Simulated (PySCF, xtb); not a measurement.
Si(H)(Cl)2(OMe) (CH4Cl2OSi), SMILES CO[SiH](Cl)Cl. One conformer was computed; it need not be the lowest.

Harmonic wavenumbers (cm⁻¹) from GFN2-xTB (xtb) at its own minimum, in rising order: 79, 100, 129, 140, 241, 286, 464, 558, 657, 688, 775, 1128, 1132, 1161, 1412, 1472, 1475, 2312, 2970, 2977, 3006.

Problem. What does PBE0-D3(BJ)/def2-SVP (PySCF 2.14.0) give at its own minimum? (The exact figures need the calculation; the answer reports its results.)

Solution. 43, 94, 136, 172, 275, 317, 525, 614, 780, 825, 852, 1175, 1179, 1230, 1473, 1476, 1480, 2305, 3034, 3123, 3161. Paired by order, the mean absolute difference is 57 cm⁻¹ and the zero-point energies are 33.1 and 34.7 kcal/mol.
